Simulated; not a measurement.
Results of a calculation; reference values are marked as such.
Ionisation of Es+, [Rn] 5f11 7s1, to Es2+, [Rn] 5f11, under several functionals. Dirac Kohn-Sham, spin-unpolarised, spherical densities, finite nucleus; open shells fill j = l - 1/2 first; a radial shooting solver on a logarithmic mesh with Libxc functionals.

LDA (Slater exchange, Perdew-Zunger correlation): E(Es+) (hartree) -33952.9602; Exc (hartree) -533.2532; IE (eV) 12.726; -e(HOMO) (eV) 9.761; <r> HOMO (bohr) 3.501; IE error (eV) +0.526
RPBE: E(Es+) (hartree) -33970.2974; Exc (hartree) -550.7454; IE (eV) 12.374; -e(HOMO) (eV) 9.288; <r> HOMO (bohr) 3.581; IE error (eV) +0.174
PBE: E(Es+) (hartree) -33969.4291; Exc (hartree) -549.8653; IE (eV) 12.457; -e(HOMO) (eV) 9.445; <r> HOMO (bohr) 3.547; IE error (eV) +0.257
BP86: E(Es+) (hartree) -33972.6002; Exc (hartree) -553.0602; IE (eV) 12.504; -e(HOMO) (eV) 9.636; <r> HOMO (bohr) 3.521; IE error (eV) +0.304
exchange-only B88: E(Es+) (hartree) -33965.4046; Exc (hartree) -545.7919; IE (eV) 11.863; -e(HOMO) (eV) 8.866; <r> HOMO (bohr) 3.598; IE error (eV) -0.337
LDA (Slater exchange, VWN5 correlation): E(Es+) (hartree) -33952.9870; Exc (hartree) -533.2803; IE (eV) 12.719; -e(HOMO) (eV) 9.754; <r> HOMO (bohr) 3.502; IE error (eV) +0.519
BLYP: E(Es+) (hartree) -33970.8554; Exc (hartree) -551.2852; IE (eV) 12.595; -e(HOMO) (eV) 9.515; <r> HOMO (bohr) 3.539; IE error (eV) +0.395

NIST Atomic Spectra Database: 12.2 eV (semi-empirical). Closest: RPBE. The Delta-SCF values span 0.86 eV, the total energies 19.64 hartree. The highest occupied level is 7s1/2. Spin polarisation and multiplet splitting are left out, so open shells lie too high by an amount that depends on their filling.

Beside tabulated values, note that spin-unpolarised runs miss the spin-polarisation part of the exchange energy of open shells.

Cost: 14 timed runs behind this took 0.28 to 0.33 s of wall time each (median 0.29 s), on one thread of Intel Xeon Platinum 8259CL. The hosts were shared with other jobs, which can slow a run.
